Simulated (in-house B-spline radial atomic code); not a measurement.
Configurations of the protactinium ion Pa³⁺, with energies counted from [Rn] (5f5/2)2. Level of theory: Dirac-Hartree-Fock, average of each configuration as written, Fermi nucleus of rms radius 5.69952 fm; calculated with a B-spline radial code for spherical atoms. Energies include first-order Breit, QED and recoil terms.

Occupations are held fixed; configurations that lie above the ionisation limit could autoionise.

| configuration | E - E(ref) (eV) | highest orbital | its <r> (bohr) |
| --- | --- | --- | --- |
| [Rn] (5f5/2)1 (6g9/2)1 | 22.56 | 6g9/2 | 10.85 |
| [Rn] (5f7/2)1 (10d3/2)1 | 24.966 | 10d3/2 | 18.06 |
| [Xe] 4f14 5d10 (5f5/2)1 (5f7/2)1 6s2 (6p1/2)2 (6p3/2)3 (7d5/2)1 | 34.151 | 7d5/2 | 5.6 |
| [Xe] 4f14 (5d3/2)4 (5d5/2)5 (5f5/2)1 (5f7/2)1 6s2 6p6 (6g7/2)1 | 116.51 | 6g7/2 | 10.84 |
| [Xe] 4f14 (5d3/2)4 (5d5/2)5 (5f5/2)2 6s2 6p6 (9g7/2)1 | 118.1 | 9g7/2 | 27.56 |
| [Xe] 4f14 (5d3/2)3 (5d5/2)6 (5f5/2)2 6s2 6p6 (9p1/2)1 | 122.58 | 9p1/2 | 10.37 |
| [Xe] 4f14 (5d3/2)3 (5d5/2)6 (5f5/2)1 (5f7/2)1 6s2 6p6 10s1 | 124.25 | 10s1/2 | 13.59 |

Problem. Order these further configurations by energy, lowest first.
A. [Xe] 4f14 (5d3/2)4 (5d5/2)5 (5f5/2)1 (5f7/2)1 6s2 6p6 7s1
B. [Xe] 4f14 (5d3/2)3 (5d5/2)6 (5f7/2)2 (5g7/2)1 6s2 6p6
C. [Rn] (5f7/2)2
D. [Rn] (5f5/2)1 (5f7/2)1
E. [Xe] 4f14 5d10 (5f5/2)1 (5f7/2)1 6s2 (6p1/2)2 (6p3/2)3 (6g7/2)1

Solution. D (0.87169 eV), C (1.2651 eV), E (41.342 eV), A (97.127 eV), B (120.95 eV).

Problem. How far above the reference does [Xe] 4f14 (5d3/2)4 (5d5/2)5 (5f7/2)2 6s2 6p6 (10p3/2)1 lie?

Solution. 118.59 eV; its least bound orbital is 10p3/2 with <r> = 15.33 bohr.

Problem. How far above the reference does [Rn] (5f5/2)1 (7p3/2)1 lie?

Solution. 9.3459 eV; its least bound orbital is 7p3/2 with <r> = 4.194 bohr.

Problem. How far above the reference does [Xe] 4f14 (5d3/2)3 (5d5/2)6 (5f5/2)2 6s2 6p6 (7p1/2)1 lie?

Solution. 109.4 eV; its least bound orbital is 7p1/2 with <r> = 3.846 bohr.

Cost: 16 timed runs behind this needed 1.4 to 3.6 s of wall time each (median 1.7 s), on one thread (processor not recorded).
